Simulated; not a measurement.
Values are calculated unless marked as measured or tabulated.
All-electron atom: neutral fermium in [Hg] 5f12 6p5 7s2 7p1 (not the ground configuration). Code: a radial shooting solver on a logarithmic mesh with Libxc functionals. Model: scalar-relativistic Kohn-Sham, PBEsol, spin-polarised, spherical densities, finite nucleus; open shells are filled with parallel spins first (spin-orbit coupling, left out, can overturn this in heavy ions); Fermi nuclear charge, rms radius 5.89 fm (estimated from 0.836 A^(1/3) + 0.57 fm).

Normalised radial functions P(r) = r R(r), r in bohr:

```
   r/bohr * 6p up, o 5f up, + 7s down (the largest magnitude, 1.01, reaches the edge; | marks zero, & curves that meet)
0.0005003                             &+
0.0006946                             &+
0.0009719                             &+
 0.001349                             &+
 0.001888                             &+
 0.002621                             &+
 0.003668                             o&
 0.005091                             o&
 0.007124                             o+*
  0.00989                             o+*
  0.01384                             &  *
  0.01921                            +o   *
  0.02688                           + o    *
  0.03732                           + |o  *
  0.05181                             &o
   0.0725                         *   | +o
   0.1006                       *     |  +   o
   0.1408                           * +           o
   0.1955                          +  |      *       o
   0.2736                           + |       *  o
   0.3798                        *   o|   +
   0.5314           o    *            |   +
   0.7377  o                       +* |
    1.032    o                +       |                 *
    1.433           o                +|                        *
    2.005                    o        |         +      *
    2.784                         o   |      *        +
    3.864                            o| *           +
    5.407                             &      +
    7.507                             & +
     10.5                             &
    14.58                             &
```

6p up: eigenvalue -30.918 eV, 4 radial nodes at r = 0.0532, 0.151, 0.342, 0.760 bohr, <r> = 1.57 bohr, 90 % of the charge inside 2.28 bohr. 5f up: eigenvalue -11.472 eV, 1 radial node at r = 0.370 bohr, <r> = 1.09 bohr, 90 % of the charge inside 1.75 bohr. 7s down: eigenvalue -5.876 eV, 6 radial nodes at r = 0.0131, 0.0551, 0.142, 0.309, 0.645, 1.49 bohr, <r> = 3.47 bohr, 90 % of the charge inside 5.08 bohr.

The calculation behind this needed 0.35 s of wall time on one thread (processor not recorded).
